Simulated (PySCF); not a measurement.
Molecule: Br3Si(SH) (Br[Si](S)(Br)Br, Br3HSSi).

Molfile (atoms numbered from 1):
```
Br3HSSi
     RDKit          3D

  6  5  0  0  0  0  0  0  0  0999 V2000
    1.3999   -0.6870   -0.8768 S   0  0  0  0  0  0  0  0  0  0  0  0
   -0.4041    0.0071   -0.0078 Si  0  0  0  0  0  4  0  0  0  0  0  0
   -0.5038    2.2163    0.0413 Br  0  0  0  0  0  0  0  0  0  0  0  0
   -2.0141   -0.7909   -1.2846 Br  0  0  0  0  0  0  0  0  0  0  0  0
   -0.6485   -0.7131    2.0697 Br  0  0  0  0  0  0  0  0  0  0  0  0
    2.1768   -0.0284    0.0149 H   0  0  0  0  0  0  0  0  0  0  0  0
  1  2  1  0
  2  3  1  0
  2  4  1  0
  2  5  1  0
  1  6  1  0
M  END
```

Geometry PBE0-D3(BJ)/def2-SVP throughout; GIAO in PySCF 2.14.0 with density-fitted response routines, gas phase, one conformer, non-relativistic; equivalent atoms averaged; functional PBE0.

For orientation, 6-31G gives these absolute shieldings σ: S1 562.9, Si2 293.2, Br3/Br4/Br5 2204.4, H6 31.27 ppm.

A run gave: S1 583.1, Si2 366.8, Br3/Br4/Br5 2179.9, H6 29.29 ppm (absolute shieldings σ).

**Question.** Which basis set was used in that run?
A. STO-3G
B. aug-cc-pVDZ
C. pcSseg-2
D. def2-TZVP

**Answer.** B. Si2 tells them apart best: aug-cc-pVDZ gives 366.8, def2-TZVP gives 279.4, pcSseg-2 gives 287.9, STO-3G gives 448.2 ppm.

Wall times with 6 atoms in the input: PBE0/STO-3G NMR shielding, 12 s; PBE0/6-31G NMR shielding, 24 s; PBE0/aug-cc-pVDZ NMR shielding, 39 s; PBE0/def2-TZVP NMR shielding, 68 s; PBE0/pcSseg-2 NMR shielding, 90 s. They ran on one thread of Arm Neoverse N1 (where recorded). The times give a sense of scale, and aren't a controlled comparison. Some hosts were shared with other jobs, which can slow a run.
